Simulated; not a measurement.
All-electron atom: neutral fermium in [Rn] 5f12 7s2.

All-electron calculation, scalar-relativistic Kohn-Sham, r2SCAN, spin-unpolarised, spherical densities, finite nucleus; meta-GGA in the generalised Kohn-Sham scheme; Fermi nuclear charge, rms radius 5.89 fm (estimated from 0.836 A^(1/3) + 0.57 fm). Program: a radial shooting solver on a logarithmic mesh with Libxc functionals.

Energy parts (eV):
part                       energy
total                  -944150.31
kinetic                1153663.96
electron-nucleus      -2430217.99
Hartree                 347384.27
exchange-correlation    -14980.56

Orbitals (lengths in bohr, moments of r in powers of bohr; <r^-3> diverges for s and p1/2; r(max) is where P^2 peaks):
orbital  occ.  eigenvalue (eV)    r(max)  <r^-3>      <r>
1s          2        -142711.0  0.006917       -  0.01200
2s          2        -27616.06   0.04224       -  0.05031
2p          6        -22195.48   0.03707   68370  0.04811
3s          2        -7169.460    0.1203       -   0.1301
3p          6        -5688.907    0.1252   17180   0.1363
3d         10        -4563.020    0.1029    1749   0.1247
4s          2        -1919.995    0.2669       -   0.2793
4p          6        -1436.813    0.2892    4723   0.3043
4d         10        -1005.595    0.2917   446.1   0.3147
4f         14        -570.1824    0.2501   102.6   0.3047
5s          2        -441.1756    0.5444       -   0.5688
5p          6        -287.2241    0.6089    1201   0.6444
5d         10        -139.3474    0.6779   95.90   0.7439
6s          2         -61.2471     1.144       -    1.258
6p          6         -25.8526     1.396   175.5    1.606
5f         12          -5.1317    0.8231   11.38    1.119
7s          2          -4.1293     3.277       -    3.907
7p          0          -0.5702     4.682   9.411    5.532
6d          0          -0.2752     2.392   2.901    3.742

The highest occupied level is 7s at -4.129 eV. The density falls to 0.001 e/bohr^3 at r = 5.06 bohr. The electron density at the nucleus is 1.368e+07 e/bohr^3 (large components only). For comparison, the ionisation energy in NIST's Atomic Spectra Database is 6.5 eV (semi-empirical). In exact Kohn-Sham theory the highest level is minus the ionisation energy, but local and semilocal functionals leave it too shallow, through self-interaction and a potential that decays too fast; potentials with the right tail come closer. Summed over all electrons, <r^2> = 88.37 bohr^2, which gives a Langevin (diamagnetic) susceptibility term of -70 x 10^-6 cm^3/mol.

Beside tabulated values, note that spin-unpolarised runs miss the spin-polarisation part of the exchange energy of open shells, and scalar-relativistic runs lack spin-orbit coupling.

The calculation behind this needed 0.24 s of wall time on one thread (processor not recorded).
